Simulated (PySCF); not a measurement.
CH5FO2Si2. Atoms are numbered in the order given.

```xyz
11

O      1.3053     1.0704     1.2120
C      1.7864     0.9685     0.1150
O      1.2056     0.3606    -0.9268
Si    -0.2942    -0.4676    -0.8335
F      0.0749    -2.0236    -0.5347
Si    -1.6707     0.3535     0.8760
H      2.7773     1.3795    -0.1696
H     -0.8037    -0.3840    -2.2221
H     -3.0701    -0.0829     0.5805
H     -1.6259     1.8416     0.8687
H     -1.2495    -0.2046     2.1862
```
Charge 0, spin multiplicity 1.

Coordinates come from a B3LYP-D3(BJ)/def2-SVP optimisation. The structure was generated by enumeration; whether it is a known compound was not checked. Other conformers were not sampled.

Computed with PBE/def2-TZVP run with PySCF.

Atomic charges (e):

| atom | Löwdin | meta-Löwdin | IAO | Mulliken |
|---|---|---|---|---|
| O1 | 0.14 | -0.40 | … | -0.26 |
| C2 | -0.48 | 0.39 | 0.38 | 0.19 |
| O3 | 0.16 | -0.51 | -0.54 | -0.25 |
| Si4 | 0.04 | 0.98 | 1.08 | 0.54 |
| F5 | 0.01 | -0.47 | -0.51 | -0.27 |
| Si6 | 0.10 | 0.15 | … | -0.01 |
| H7 | 0.12 | 0.11 | … | 0.10 |
| H8 | -0.03 | -0.09 | -0.13 | -0.03 |
| H9 | -0.03 | -0.07 | … | -0.02 |
| H10 | -0.02 | -0.05 | … | 0.00 |
| H11 | -0.01 | -0.04 | … | 0.01 |

### Question
Some entries are withheld; supply them. (Estimate from the structure and the level; the computed values follow.)

### Answer

- O1, IAO: -0.41
- Si6, IAO: 0.23
- H7, IAO: 0.13
- H9, IAO: -0.10
- H10, IAO: -0.08
- H11, IAO: -0.06

Computed Mayer and Wiberg (Löwdin basis) orders of the bonds:
| bond | Mayer | Wiberg |
|---|---|---|
| O1–C2 | 2.03 | 2.76 |
| C2–O3 | 1.18 | 1.79 |
| O3–Si4 | 1.01 | 1.33 |
| Si4–F5 | 1.15 | 1.73 |
| Si4–Si6 | 0.94 | 1.12 |
| C2–H7 | 0.93 | 0.88 |
| Si4–H8 | 0.91 | 0.92 |
| Si6–H9 | 0.93 | 0.95 |
| Si6–H10 | 0.93 | 0.95 |
| Si6–H11 | 0.94 | 0.95 |
